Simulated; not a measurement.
`C[N]=[Nb]([OH])([OH])[OH]` at its PBE0-D4/def2-TZVP geometry, where that method's forces vanish. The species carries charge 0 and has multiplicity 1. Nb: def2 effective core potential.

| atom | x (Å) | y (Å) | z (Å) |
| --- | --- | --- | --- |
| C1 | -0.628 | 1.090 | 1.608 |
| N2 | -0.191 | 0.332 | 0.491 |
| Nb3 | 0.347 | -0.601 | -0.886 |
| O4 | 1.864 | -1.636 | -0.360 |
| O5 | -1.085 | -1.741 | -1.436 |
| O6 | 0.816 | 0.610 | -2.288 |
| H7 | -0.013 | 0.884 | 2.491 |
| H8 | -1.668 | 0.854 | 1.863 |
| H9 | -0.571 | 2.165 | 1.404 |
| H10 | 2.306 | -1.687 | 0.487 |
| H11 | -1.963 | -1.837 | -1.071 |
| H12 | 0.787 | 1.566 | -2.305 |

Problem. For each bond, give half the difference of the two atoms' forces along it (eV/Å; positive pushes the atoms apart) under PBE-D4, r2SCAN-D4, B3LYP-D4, ωB97M-V in def2-TZVPP. (Estimate.)

Solution. Computed: 
```tsv
bond	length (Å)	PBE-D4	r2SCAN-D4	B3LYP-D4	ωB97M-V
C1–N2	1.419	-0.29	-0.10	0.03	0.55
C1–H7	1.096	0.13	-0.02	-0.07	-0.14
C1–H8	1.096	0.13	-0.02	-0.07	-0.14
C1–H9	1.096	0.13	-0.02	-0.07	-0.14
N2–Nb3	1.748	0.47	0.29	0.15	-0.52
Nb3–O4	1.911	0.03	0.06	0.14	0.12
Nb3–O5	1.911	0.03	0.06	0.14	0.12
Nb3–O6	1.911	0.03	0.06	0.14	0.12
O4–H10	0.957	0.33	-0.01	-0.06	-0.06
O5–H11	0.957	0.33	-0.01	-0.06	-0.06
O6–H12	0.957	0.33	-0.01	-0.06	-0.06
```

B3LYP here is the variant with VWN-RPA as its local correlation; programs differ in this.

Wall times of runs on this molecule (12 atoms): PBE-D4/def2-TZVPP single point, 2 s; PBE0-D4/def2-TZVPP single point, 2.4 s; B3LYP-D4/def2-TZVPP single point, 3.7 s; B97M-V/def2-TZVPP single point, 5.5 s; PBE0-D4/def2-TZVP relaxation, 15 s; PBE0-D4/def2-TZVP vibrational analysis, 2.2 min. They ran on 4 threads of Intel Xeon 6975P-C. The hosts were shared, and the program was a development build.
